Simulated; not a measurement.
Values are calculated unless marked as measured or tabulated.
Species: Se XIX. Configuration: [Ne] 3s2 3p4. Code: a radial shooting solver on a logarithmic mesh with Libxc functionals. Model: scalar-relativistic Kohn-Sham, exchange-only LDA, spin-unpolarised, spherical densities, finite nucleus; Fermi nuclear charge, rms radius 4.14 fm.

Local quantities along the radius. ELF = 1/(1 + alpha^2) is the electron localisation function; alpha = (tau - tau_W)/tau_unif compares the Pauli kinetic energy density with that of the uniform gas; 4 pi r^2 rho is in e/bohr. tau is taken from the large components.

r (bohr)	ELF	alpha	4 pi r^2 rho
0.002709	1.000	0.01976	2.455
0.003055	1.000	0.02019	3.026
0.003444	1.000	0.02074	3.718
0.003883	1.000	0.02143	4.554
0.004378	1.000	0.02230	5.556
0.004936	0.999	0.02336	6.749
0.00561	0.999	0.02477	8.261
0.006326	0.999	0.02640	9.929
0.007132	0.999	0.02841	11.86
0.008042	0.999	0.03089	14.07
0.009067	0.999	0.03399	16.56
0.01022	0.999	0.03789	19.32
0.01153	0.998	0.04286	22.32
0.0131	0.998	0.04975	25.72
0.01477	0.997	0.05830	29.00
0.01665	0.995	0.06970	32.25
0.01878	0.993	0.08520	35.31
0.02117	0.989	0.1067	38.01
0.02387	0.982	0.1370	40.16
0.02691	0.968	0.1809	41.58
0.03059	0.941	0.2505	42.16
0.03449	0.892	0.3483	41.79
0.03889	0.805	0.4924	40.61
0.04384	0.673	0.6977	38.86
0.04943	0.517	0.9665	36.92
0.05574	0.385	1.263	35.28
0.06284	0.310	1.491	34.45
0.07142	0.299	1.532	34.94
0.08053	0.351	1.359	36.84
0.0908	0.460	1.084	39.94
0.1024	0.596	0.8228	43.61
0.1154	0.716	0.6302	46.86
0.1301	0.794	0.5087	48.59
0.1467	0.834	0.4469	47.86
0.1668	0.836	0.4427	43.93
0.188	0.788	0.5179	37.71
0.212	0.645	0.7415	30.22
0.239	0.387	1.259	23.08
0.2695	0.185	2.100	17.78
0.3039	0.134	2.547	15.11
0.3426	0.213	1.922	14.79
0.3894	0.482	1.037	15.71
0.4391	0.738	0.5956	16.17
0.495	0.849	0.4210	15.16
0.5582	0.877	0.3750	12.53
0.6293	0.860	0.4037	8.982
0.7096	0.796	0.5064	5.508
0.8	0.653	0.7282	2.850
0.9093	0.392	1.246	1.150
1.025	0.149	2.388	0.3970
1.156	0.034	5.352	0.1092
1.303	0.005	14.23	0.02335
1.469	0.000	45.78	0.003768
1.657	0.000	181.9	0.0004440

On this mesh the ELF has minima near r = 0.071, 0.30 bohr, which separate the shells, and maxima near 0.17 (0.84), 0.56 (0.88).

Timing: the run behind this took 0.05 s (wall time) on one thread of Arm Neoverse V2. The host was shared, so the time is rough.
